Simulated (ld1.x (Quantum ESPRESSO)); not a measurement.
francium: PAW pseudisation with LDA (PZ), non-relativistic reference atom.

Fr, PAW, made with ld1.x (Quantum ESPRESSO) 7.5 (LDA (PZ), non-relativistic). Core [Xe] 4f14 5d10, reference 6s2 6p6 6d0 7s1 7p0. Waves: 6s (bound): rcut 3.00, rcutus 3.90 bohr; 7s (bound): rcut 3.00, rcutus 3.90 bohr; 6p (bound): rcut 3.40, rcutus 4.25 bohr; 7p (bound, empty): rcut 3.40, rcutus 4.25 bohr; 6d (bound, empty): rcut 4.45, rcutus 4.70 bohr; 6d channel at 1.25 Ry: rcut 4.45, rcutus 4.70 bohr. Local part: all-electron potential smoothed inside 4.15 bohr (lloc = -1). Core correction: a·sin(br)/r model core, default radius (core density twice the valence density). Augmentation charge: PSQ, inside the norm-conserving radii.

What the tests gave:

```json
{"Configuration tests": "test run stopped at test 2 of 9 (negative rho)", "Lowest eigenvalue of the overlap operator": "-2.64 (s channel); it is negative, so in a basis up to 400 Ry S is not positive definite and the file is unfit for use", "Density cutoff estimated by the generator": "29 Ry"}
```

The ghost test of this file was not conclusive. Its overlap operator is not positive definite in a basis up to 400 Ry (lowest eigenvalue s -2.64), so the file is unfit for use: the generalised eigenproblem breaks down once the basis is large enough, and its test numbers describe a broken file.

Generation and tests took about 1.3 s on one core of a shared server CPU.
